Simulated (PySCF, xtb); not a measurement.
## Relative energy of two structures of C3HB

We compare X, a singlet given by its coordinates, with Y, `B=C=C=[C]`, a triplet. Both are isolated molecules in the gas phase, relaxed with PBE0-D4/def2-SVP.

X (Å):

```xyz
5

C     0.9458   -1.3922   -0.0498
C     1.0752   -0.4592   -1.0163
C     0.1889   -1.6651    1.0338
B    -0.0911   -0.3019    0.1432
H    -0.9060    0.5553    0.2949
```

Close contacts (Å): C1–C2 1.35, C1–C3 1.35, C1–B4 1.52, C2–B4 1.65, C3–B4 1.65, B4–H5 1.19.

Y (Å):

```csv
atom,x (Å),y (Å),z (Å)
C,0.0000,0.0000,-0.0109
C,0.0000,0.0000,-1.3043
C,0.0000,0.0000,-2.6165
B,0.0000,0.0000,1.3741
H,0.0000,0.0000,2.5575
```

Question: Which of the two would you expect CCSD(T)/def2-SVP electronic energies to favour?

Answer: Structure Y; the calculation gives E(Y) − E(X) = −1.56 kcal/mol.

How the difference moves with the method:

```tsv
level	geometry	E(Y) − E(X) (kcal/mol)	departure from the last row (kcal/mol)	job, with rough time for the two
HF/STO-3G	GFN2-xTB	−22.11	−20.55	single point, 4 s
r2SCAN-D4/def2-SVP	GFN2-xTB	−16.04	−14.48	single point, 89 s
PBE0-D4/def2-SVP	PBE0-D4/def2-SVP	−9.28	−7.72	optimisation, 3.4 min
HF/def2-SVP	PBE0-D4/def2-SVP	−18.66	−17.10	part of the CCSD(T) run
MP2/def2-SVP	PBE0-D4/def2-SVP	+3.36	+4.93	part of the CCSD(T) run
CCSD(T)/def2-SVP	PBE0-D4/def2-SVP	−1.56		single point, 42 s
```

MP2/def2-SVP puts the two in the other order. The largest departure from CCSD(T)/def2-SVP is that of HF/STO-3G, 20.55 kcal/mol. The triplet state of Y needn't be its ground state.

With harmonic frequencies from PBE0-D4/def2-SVP (ideal gas, rigid rotor, one conformer each, 298.15 K, 1 atm): the zero-point term adds +0.35 kcal/mol; ΔH is −0.88 and ΔG −1.34 kcal/mol.

Open shells are spin-unrestricted. The correlated steps freeze 4 core orbitals. ΔG holds the spin degeneracy. Run with PySCF 2.14.0, xtb 6.7.1; the last row on 2 threads of Intel(R) Xeon(R) Processor @ 2.50GHz (Skylake/Cascade Lake) on a shared host.
